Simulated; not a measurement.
Reactions of CH₂BClF₂, SMILES `FBC(F)Cl`.

Calculated with an electronic-structure code (gas phase, PBE0-D4/def2-TZVP geometries, no zero-point term in ΔE). CCSD(T)/CBS is the MP2 limit (def2-TZVPP, def2-QZVPP) plus CCSD(T) − MP2 in def2-TZVPP, frozen cores. This one scheme is used for every species. Functionals use def2-TZVPP. B3LYP here is the variant with VWN-RPA as its local correlation; programs differ in this. Elements past krypton have def2 core potentials. For Te outer-core shells are correlated without core-valence functions, which leaves a few kJ/mol of doubt a bond. Each species was taken in one conformer, which may not be the lowest. Close contacts that the SMILES don't draw, and that count in the energies: Cl···B 2.15 Å in `BC(F)Cl`; Cl···B 2.39 Å in `CBC(F)Cl`; H···Al 1.93 Å in `F[SiH]1[AlH][SiH2]1`.

```csv
reaction,B3LYP-D4 (kJ/mol),PBE0-D4 (kJ/mol),ωB97X-V (kJ/mol),CCSD(T)/CBS(def2) (kJ/mol)
`FBC(F)Cl` + H₂O → `OBF` + `FCCl`,-155,-152,-155,-151
`FBC(F)Cl` + silanol → `FBO[SiH3]` + `FCCl`,-155,-150,-153,-154
`FBC(F)Cl` + `FC[C@@H]1O[C@H]1F` → `BC(F)Cl` + `FC(F)[C@H]1O[C@H]1F`,180,169,174,181
`FBC(F)Cl` + `FCOC[SiH3]` → `FBOC[SiH3]` + `FCC(F)Cl`,-168,-166,-167,-175
`FBC(F)Cl` + `C[SiH]1[AlH][SiH2]1` → `CBC(F)Cl` + `F[SiH]1[AlH][SiH2]1`,-3,-5,0,-9
`FBC(F)Cl` + `BN(C)C` → `CN(C)BF` + `BC(F)Cl`,3,-4,2,2
`FBC(F)Cl` + `B[SiH2]N[SiH3]` → `FBN[SiH3]` + `B[SiH2]C(F)Cl`,-64,-65,-64,-64
`FBC(F)Cl` + `O=CC(F)[TeH]` → `O=CC(F)BF` + `FC(Cl)[TeH]`,19,21,14,19
`FBC(F)Cl` + `O[SiH]` → `OBC(F)Cl` + `F[SiH]`,-33,-31,-33,-35
`FBC(F)Cl` + `CBN([SiH3])[SiH3]` → `FBN([SiH3])[SiH3]` + `CBC(F)Cl`,-20,-22,-22,-22
```

Largest T1 diagnostic: 0.016, for `O[SiH]`.

Wall-clock times of runs on species here (3 to 15 atoms): PBE0-D4/def2-TZVPP single point (28 runs), 0.2 to 9.5 s each on 2 to 4 threads, plus one NVIDIA H100 GPU for one of the runs; PBE0-D4/def2-TZVP vibrational analysis (22 runs), 0.8 s to 5 min each on 2 to 4 threads, plus one NVIDIA H100 GPU for one of the runs. They ran on various AMD EPYC, Arm Neoverse and Intel Xeon processors (where recorded). Some hosts and some GPUs were shared, and the program was a development build.
